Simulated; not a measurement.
C2H7ClOSSn can be A, `C[O][SnH]([Cl])[S]C`, or B, `C[O][Sn]([CH3])([SH])[Cl]`.

Isolated molecules relaxed with PBE0-D4/def2-TZVP; ΔE leaves out vibrations. CCSD(T)/CBS is the MP2 limit (def2-TZVPP, def2-QZVPP) plus CCSD(T) − MP2 in def2-TZVPP, frozen cores. DFT in def2-TZVPP. B3LYP here is the variant with VWN-RPA as its local correlation; programs differ in this. def2 core potentials past Kr. For Sn outer-core shells are correlated without core-valence functions, which leaves a few kJ/mol of doubt a bond. Each species was taken in one conformer, which may not be the lowest.

(1) Which isomer does CCSD(T)/CBS put lower? Give the gap. (An estimate is asked.)

(2) Give E(B) − E(A) in kJ/mol with MP2/def2-TZVPP, PBE-D4, HF/def2-TZVPP, B3LYP-D4, B2PLYP, PBE0-D4, CCSD(T)/def2-TZVPP. (Estimate.)

Largest T1 diagnostic: 0.013.

Results:

(1) Computed: B, by 61.3 kJ/mol.

(2) The calculation gave: MP2/def2-TZVPP -66.2, PBE-D4 -53.2, HF/def2-TZVPP -56.5, B3LYP-D4 -55.1, B2PLYP -59.7, PBE0-D4 -54.8, CCSD(T)/def2-TZVPP -62.8. None reverses the order clearly.

In def2-TZVPP, CCSD(T) changes the Hartree–Fock value by −6.3 kJ/mol (the triples alone add +0.1 kJ/mol) and MP2 changes it by −9.7 kJ/mol.

Wall times of runs on species here (13 atoms): PBE-D4/def2-TZVPP single point (2 runs), 3.5 to 5.5 s each; PBE0-D4/def2-TZVP relaxation (2 runs), 43 s to 2.7 min each. They ran on one NVIDIA H100 GPU, with 2 threads of AMD EPYC 7R13. The hosts and some GPUs were shared with other jobs. The program was a development build.
